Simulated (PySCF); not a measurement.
Compound: C6H8F (charge +1).
Cartesian coordinates in Å at the GFN2-xTB, normal-mode sample at 300 K level; atoms count from 1:
```xyz
15
C6H8F angstrom
C      2.187   -0.032    0.113
C      0.779    0.092    0.004
C      0.014   -1.006   -0.545
C     -1.447   -0.743   -0.393
C     -1.434    0.623    0.345
F     -2.591    1.410    0.105
C     -0.072    1.131    0.292
H      2.527   -0.240    1.163
H      2.566    0.967   -0.229
H      2.656   -0.793   -0.557
H      0.407   -1.913   -0.964
H     -1.718   -0.444   -1.480
H     -2.050   -1.562   -0.065
H     -1.482    0.321    1.383
H      0.226    2.082    0.722
```

Method used: PySCF, TDDFT PBE0/def2-SVPD, vertical, gas phase, core orbitals frozen in the response. The geometry is no minimum: it is one classical normal-mode sample at 300 K about the GFN2-xTB minimum, 0.76 eV above it at that level.

Ground-to-excited transition dipoles (e·a0, same axes as the geometry; the sign carries no meaning), for the states with f of 0.002 or more among the lowest 5:

```
state  E (eV)      μx      μy      μz
   S1   3.892   0.156  -0.713  -0.391
   S2   4.493   0.175  -0.223  -0.045
   S3   4.689   0.004   0.204   0.141
   S4   4.825  -0.397  -0.325  -0.067
   S5   6.104   0.124  -0.024   0.021
```

**Question.** Work out the oscillator strengths.

**Answer.** f = (2/3) ΔE |μ|² with ΔE in hartree (27.2114 eV).

```
state  |μ|² (au)  |μ| (D)      f
   S1      0.686     2.11  0.065
   S2      0.083     0.73  0.009
   S3      0.062     0.63  0.007
   S4      0.267     1.31  0.032
   S5      0.016     0.33  0.002
```

**Question.** Which bond between heavy atoms lies closest to the direction of the S1 transition dipole?

**Answer.** C4–C5, at 11° from it; next C2–C7 at 30°.

**Question.** What angle do the transition dipoles of S1 and S4 make?

**Answer.** |cos θ| = |μa·μb| / (|μa| |μb|) = 0.46, so θ ≈ 63° (taken between 0 and 90°, since the signs are arbitrary).

**Question.** How is the summed strength of these states shared among x, y and z?

**Answer.** (2/3) Σ ΔE μα² gives 0.027 for x, 0.071 for y and 0.018 for z, 0.116 in all.

**Question.** What peak molar absorption coefficient would the strongest computed level give as a lone Gaussian band 0.5 eV wide at half height?

**Answer.** ε(max) = 2.175×10⁸ f / FWHM, with the width in cm⁻¹. S1: 2.175×10⁸ × 0.0654 / 4033 ≈ 3500 L mol⁻¹ cm⁻¹.

Timing: the TDDFT PBE0/def2-SVPD run behind this (15 atoms in its input) took 32 s on one thread (processor not recorded).
